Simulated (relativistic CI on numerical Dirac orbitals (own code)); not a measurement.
## Hyperfine structure of Th⁸⁵⁺, mass number 229

Method of calculation: Dirac-Coulomb-Breit CI, orbitals from a KLI potential per configuration, a model potential for QED, unscaled Slater integrals (own radial code, finite nucleus).

Configuration list (outside the closed core 1s2): 2s2 2p, 2s 2p2, 2p3, 2s2 3s, 2p2 3s, 2s2 3p, 2p2 3p, 2s2 3d, 2p2 3d, 2s 2p 3s, 2s 2p 3p, 2s 2p 3d, 2s2 4s, 2s2 4p, 2s2 4d, 2s2 4f. Levels of other configurations are missing.

Nuclear spin I = 5/2, μ = 0.46 μN, Q = 3.11 b (tables of Stone and Pyykkö). The electronic factors are computed for point nuclear moments, without core polarisation or the Bohr-Weisskopf and QED corrections.

```tsv
Level	E (10³ cm⁻¹)	A (GHz)	B (GHz)
2s2 2p 2P°_1/2	0.0	4046	
2s2 2p 2P°_3/2	29627.4	304.6	10500
2s 2p2 4P_3/2	31868.4	2710	8240
2s 2p2 2D_5/2	32218.6	3388	9690
2s 2p2 2P_1/2	33039.3	-4824	
2s 2p2 2D_3/2	33041.4	-49.77	4930
2s 2p2 4P_5/2	61646.2	2647	780
2s 2p2 2S_1/2	62820.5	12020
```

Levels with J = 0, under 50 % of one LS term, or S terms without an open s electron are left out. Small factors come from cancelling terms and can be off by tens of per cent or more.

At this charge energies of transitions that change n are usually good to better than 1 %, and those within a shell (Δn = 0) to a few per cent.

(1) Give the hyperfine levels of 2s2 2p 2P°_1/2 relative to its centre of gravity.

Results:

(1) With K = F(F + 1) − I(I + 1) − J(J + 1), E = AK/2: F = 2: -7080, F = 3: 5057 GHz.

LS names give the leading component of a level, which can be under half, so a name can repeat, a term be missing and a line seem to break the LS rules.

Time and hardware: the run behind this needed 0.64 s of wall time on one thread (processor not recorded).
